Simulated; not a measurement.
Species: I12+. Configuration: [Kr] 4d(3/2: 3, 5/2: 2) (the NIST ground configuration).

Calculated with a radial shooting solver on a logarithmic mesh with Libxc functionals: Dirac Kohn-Sham, PBE, spin-unpolarised, spherical densities, finite nucleus; Fermi nuclear charge, rms radius 4.75 fm.

Energy parts (hartree):
part                        energy
total                  -7070.47922
kinetic                 7497.33720
electron-nucleus      -16819.03169
Hartree                 2424.24537
exchange-correlation    -173.03010

Orbitals (lengths in bohr, moments of r in powers of bohr; <r^-3> diverges for s and p1/2):
\begin{tabular}{lrrrrr}
orbital & occ. & eigenvalue (hartree) & <r> & <r^-3> & small-component weight \\ \hline
1s1/2 & 2 & -1220.289 & 0.02722 & - & 3.81e-02 \\
2s1/2 & 2 & -196.1676 & 0.1167 & - & 8.15e-03 \\
2p1/2 & 2 & -184.6307 & 0.09844 & - & 8.18e-03 \\
2p3/2 & 4 & -173.6495 & 0.1041 & 5232 & 7.76e-03 \\
3s1/2 & 2 & -46.59938 & 0.3130 & - & 2.43e-03 \\
3p1/2 & 2 & -41.83517 & 0.3031 & - & 2.37e-03 \\
3p3/2 & 4 & -39.75530 & 0.3145 & 1013 & 2.26e-03 \\
3d3/2 & 4 & -31.38377 & 0.2850 & 162.5 & 2.14e-03 \\
3d5/2 & 6 & -30.94466 & 0.2886 & 150.3 & 2.11e-03 \\
4s1/2 & 2 & -14.82120 & 0.7118 & - & 7.56e-04 \\
4p1/2 & 2 & -13.09382 & 0.7328 & - & 7.04e-04 \\
4p3/2 & 4 & -12.63682 & 0.7550 & 224.3 & 6.74e-04 \\
4d3/2 & 3 & -9.78176 & 0.8049 & 30.99 & 5.69e-04 \\
4d5/2 & 2 & -9.69898 & 0.8118 & 28.60 & 5.61e-04 \\
\end{tabular}

The highest occupied level is 4d5/2 at -263.92 eV. For comparison, the ionisation energy in NIST's Atomic Spectra Database is 279 eV (theoretical). In exact Kohn-Sham theory the highest level is minus the ionisation energy, but local and semilocal functionals leave it too shallow, through self-interaction and a potential that decays too fast; potentials with the right tail come closer. The density falls to 0.001 e/bohr^3 at r = 1.98 bohr. The electron density at the nucleus is 2.49e+05 e/bohr^3. Summed over all electrons, <r^2> = 10.66 bohr^2, which gives a Langevin (diamagnetic) susceptibility term of -8.44 x 10^-6 cm^3/mol.

Beside tabulated values, note that spin-unpolarised runs miss the spin-polarisation part of the exchange energy of open shells.

Cost: the run behind this took 0.14 s of wall time on one thread (processor not recorded).
